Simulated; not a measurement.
Reactions of `BOB[SiH2][AlH2]`.

Isolated molecules relaxed with PBE0-D4/def2-TZVP; ΔE leaves out vibrations. CCSD(T)/CBS adds triple-zeta CCSD(T) − MP2 to the extrapolated MP2 energy (def2 sets, frozen cores). This one scheme is used for every species. DFT in def2-TZVPP. B3LYP here is the variant with VWN-RPA as its local correlation; programs differ in this. For As outer-core shells are correlated without core-valence functions, which leaves a few kJ/mol of doubt a bond. Scalar relativity is left out up to krypton. Each species was taken in one conformer, which may not be the lowest. Close contacts that the SMILES don't draw, and that count in the energies: H···Al 1.99 Å in `[AlH2][SiH2][SiH]1C[SiH2]1`; O···B 1.68 Å in `BCO`.

```
                                                                    reaction  B3LYP-D4 (kcal/mol)  HF/CBS(def2) (kcal/mol)  r2SCAN-D4 (kcal/mol)
              `BOB[SiH2][AlH2]` + `OC[AsH2]` → `B[AsH]CO` + `OB[SiH2][AlH2]`                 24.2                     24.4                  22.2
`BOB[SiH2][AlH2]` + `C1[SiH2][SiH2]1` → `BOB` + `[AlH2][SiH2][SiH]1C[SiH2]1`                 -8.8                     -6.0                 -10.3
 `BOB[SiH2][AlH2]` + `[CH3][AlH][CH3]` → `CB[SiH2][AlH2]` + `B[O][AlH][CH3]`                -10.1                    -12.6                 -10.8
                       `BOB[SiH2][AlH2]` + CH₃NH₂ → `CN[SiH2][AlH2]` + `BOB`                 -7.6                    -15.2                  -5.5
                           `BOB[SiH2][AlH2]` + H₂S → `[AlH2][SiH2]S` + `BOB`                -12.9                    -20.6                 -12.0
           `BOB[SiH2][AlH2]` + `N=C[SiH3]` → `B[SiH2]C=N` + `OB[SiH2][AlH2]`                 34.2                     35.2                  32.1
           `BOB[SiH2][AlH2]` + `O[SiH2]O` → `O[SiH2][O][AlH2]` + `BOB[SiH3]`                -33.5                    -43.5                 -31.1
                       `BOB[SiH2][AlH2]` + `BCO` → `BCO[SiH2][AlH2]` + `BOB`                -18.8                    -33.7                 -14.0
        `BOB[SiH2][AlH2]` + `C[SiH2]BN` → `C[SiH2]B[NH][AlH2]` + `BOB[SiH3]`                -11.2                    -17.9                  -9.0
       `BOB[SiH2][AlH2]` + `C1N[SiH2]1` → `[AlH2][N]1C[SiH2]1` + `BOB[SiH3]`                -22.5                    -30.0                 -20.2
```

Q: Give the CCSD(T)/CBS values in the same order. (Estimate.)

A: Computed: 20.3, -12.3, -11.2, -9.4, -15.5, 31.9, -34.9, -18.9, -13.3, -24.0 kcal/mol.

Largest T1 diagnostic: 0.017, for `BOB[SiH2][AlH2]`.

Wall-clock times of runs on species here (3 to 14 atoms): PBE0-D4/def2-TZVPP single point (25 runs), 0.25 to 5.5 s each; r2SCAN-D4/def2-TZVPP single point (25 runs), 0.45 to 8.5 s each; B3LYP-D4/def2-TZVPP single point (25 runs), 0.25 to 8.5 s each; PBE0-D4/def2-TZVP relaxation (25 runs), 0.6 s to 2.9 min each; CCSD(T)/def2-TZVPP single point (25 runs), 0.3 s to 13 min each; PBE0-D4/def2-TZVP vibrational analysis (21 runs), 2.9 s to 4.4 min each. They ran on 2 to 4 threads of various AMD EPYC, Arm Neoverse and Intel Xeon processors (where recorded). Some hosts were shared, so the times are rough. The program was a development build.
